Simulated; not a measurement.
Results of a calculation; reference values are marked as such.
Task: Species: Es62+. Configuration: [Kr] 4d1. Code: a radial shooting solver on a logarithmic mesh with Libxc functionals. Model: non-relativistic Kohn-Sham, LDA (Slater exchange, Perdew-Wang correlation), spin-unpolarised, spherical densities, point nucleus; relativity is left out, which matters for an element this heavy. Some entries of the table are withheld. Estimate them.

| orbital | occ. | eigenvalue (eV) | <r^2> (bohr^2) |
|---|---|---|---|
| 1s | 2 | -120589.8 | 0.0003115 |
| 2s | 2 | -24230.32 | 0.004742 |
| 2p | 6 | -23625.94 | 0.003473 |
| 3s | 2 | -8775.305 | 0.02725 |
| 3p | 6 | -8488.265 | 0.02467 |
| 3d | 10 | -7963.354 | (1) |
| 4s | 2 | -4363.971 | 0.09930 |
| 4p | 6 | (2) | (3) |
| 4d | 1 | -3997.721 | 0.08802 |

Result: 
(1) 3d <r^2> (bohr^2): 0.01841
(2) 4p eigenvalue (eV): -4231.431
(3) 4p <r^2> (bohr^2): 0.09634

Timing: the calculation behind this took 0.07 s of wall time on one thread (processor not recorded).
